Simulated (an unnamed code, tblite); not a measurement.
Removing and adding an electron: C₄₄H₄₂, a nanocrystal cut from cubic diamond. The state is a singlet with charge 0. Geometry: r2SCAN-D4/def2-SVP. The unnamed code, gas phase; energy differences of separate SCF runs; the oxidised species was run as a doublet alone; the reduced species was run as a doublet alone.

```xyz
86

C    -3.229   -1.622   -0.508
C    -3.280    0.748   -1.415
C    -1.859    0.184    0.586
C    -2.146   -1.095   -2.741
C    -0.415   -0.361    2.570
C    -1.805   -2.171    1.472
C    -0.723   -1.661   -0.743
C     0.717   -2.200    1.246
C    -0.464    1.968    1.679
C    -1.905    2.529   -0.327
C    -0.774    0.712   -1.651
C     0.618    2.494   -0.551
C     0.976    1.426    3.671
C     2.113   -0.392    2.351
C     2.064    1.939    1.459
C     0.670    0.153    0.361
C     1.782   -1.682   -0.949
C     1.732    0.684   -1.855
C     3.179    0.127    0.154
C     0.344   -1.125   -2.958
C     3.226   -2.230    1.039
C     3.126    2.472   -0.761
C    -3.126   -2.472    0.761
C    -3.226    2.230   -1.039
C    -1.732   -0.684    1.855
C    -1.782    1.682    0.949
C    -0.344    1.125    2.958
C    -3.179   -0.127   -0.154
C    -2.064   -1.939   -1.459
C    -2.113    0.392   -2.351
C    -0.670   -0.153   -0.361
C    -0.976   -1.426   -3.671
C     0.774   -0.712    1.651
C    -0.618   -2.494    0.551
C     0.464   -1.968   -1.679
C     1.905   -2.529    0.327
C     0.723    1.661    0.743
C    -0.717    2.200   -1.246
C     0.415    0.361   -2.570
C     1.805    2.171   -1.472
C     2.146    1.095    2.741
C     3.280   -0.748    1.415
C     3.229    1.622    0.508
C     1.859   -0.184   -0.586
H    -4.183   -1.835   -1.027
H    -4.233    0.524   -1.930
H    -3.104   -1.310   -3.251
H    -0.339   -0.981    3.486
H    -1.723   -2.782    2.390
H     0.788   -2.813    2.167
H    -0.425    3.044    1.946
H    -1.859    3.600   -0.052
H     0.653    3.568   -0.275
H     1.050    0.831    4.599
H     1.015    2.490    3.964
H     2.180   -1.011    3.268
H     2.095    3.014    1.728
H     2.629   -1.918   -1.626
H     2.578    0.439   -2.528
H     4.021   -0.116   -0.526
H     1.195   -1.362   -3.625
H     3.318   -2.854    1.946
H     4.077   -2.485    0.382
H     3.182    3.545   -0.503
H     3.976    2.255   -1.432
H    -3.976   -2.255    1.432
H    -3.182   -3.545    0.503
H    -4.077    2.485   -0.382
H    -3.318    2.854   -1.946
H    -2.578   -0.439    2.528
H    -2.629    1.918    1.626
H    -1.195    1.362    3.625
H    -4.021    0.116    0.526
H    -2.095   -3.014   -1.728
H    -2.180    1.011   -3.268
H    -1.015   -2.490   -3.964
H    -1.050   -0.831   -4.599
H    -0.653   -3.568    0.275
H     0.425   -3.044   -1.946
H     1.859   -3.600    0.052
H    -0.788    2.813   -2.167
H     0.339    0.981   -3.486
H     1.723    2.782   -2.391
H     3.104    1.310    3.251
H     4.233   -0.524    1.930
H     4.183    1.835    1.027
```

The xTB rows come from tblite. Single mean-field runs in def2-SVP are fitted with def2-universal-jkfit.

| level | −HOMO (eV) | vertical IE (eV) | −LUMO (eV) | vertical EA (eV) | HOMO–LUMO gap (eV) | IE − EA (eV) | remarks |
| --- | --- | --- | --- | --- | --- | --- | --- |
| GFN1-xTB | 10.92 | 12.59 | 3.23 | 1.74 | 7.70 | 10.84 | – |
| GFN2-xTB | 9.80 | 11.47 | 0.20 | -1.42 | 9.60 | 12.89 | – |
| PBE-D4/def2-SVP | 5.25 | 7.02 | -0.20 | -1.41 | 5.45 | 8.43 | HOMO above zero (-1 doublet) |
| PBE0-D4/def2-SVP | 6.38 | 7.59 | -1.05 | -1.91 | 7.44 | 9.50 | HOMO above zero (-1 doublet) |

   A HOMO above zero means that the electron is unbound at that level or that self-interaction error raises the level; the energy of removing that electron tells which. Raw xTB energy differences between charge states are shifted by several eV; the methods need an empirical correction for them. Sets without diffuse functions give affinities that are too small. A negative affinity means that the extra electron isn't bound; its size then hangs on the basis.

Wall times with 86 atoms in the input: PBE-D4/def2-SVP single point in the unnamed code (3 runs), 5.5 to 10 s each on one NVIDIA H100 GPU, with 4 threads; PBE0-D4/def2-SVP single point in the unnamed code (3 runs), 10 to 16 s each on one NVIDIA H100 GPU, with 4 threads. They ran on 4 threads of AMD EPYC 7R13, plus one NVIDIA H100 GPU. The times give a sense of scale, and aren't a controlled comparison. The hosts and some GPUs were shared, so the times are rough. The unnamed code was a development build.
